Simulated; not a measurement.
`BC[SiH](O)F` + `NC(O)=S` → `N[SiH](O)F` + `BCC(O)=S`  (formal exchange of groups at the Si–C bond)

Gas-phase electronic energies from the program, PBE0-D4/def2-TZVP geometries. CCSD(T)/CBS is the MP2 limit (def2-TZVPP, def2-QZVPP) plus CCSD(T) − MP2 in def2-TZVPP, frozen cores. This one scheme is used for every species. Each species was taken in one conformer, which may not be the lowest.

| level | ΔE (eV) |
| --- | --- |
| MP2/def2-TZVPP | 0.04 |
| HF/def2-QZVPP | 0.13 |

(1) What does CCSD(T)/CBS give? (Best estimate.)

Largest T1 diagnostic among the species: 0.016.

Answers

(1) The program gave: +0.02 eV. The listed levels differ from it by 0.02, 0.11 eV.

In def2-TZVPP, CCSD(T) changes the Hartree–Fock value by −0.12 eV (the triples alone add −0.01 eV) and MP2 changes it by −0.11 eV.

CCSD(T)/CBS has its own doubt, a few kJ/mol and more with outer-core shells, so smaller differences from it don't rank the levels.

Wall times of runs on species here (7 to 11 atoms): PBE0-D4/def2-TZVPP single point (4 runs), 2.2 to 2.7 s each; PBE0-D4/def2-TZVP vibrational analysis (3 runs), 78 s to 2.2 min each. They ran on 2 to 4 threads of AMD EPYC 7R13 or Arm Neoverse V1. The hosts were shared, and the program was a development build.
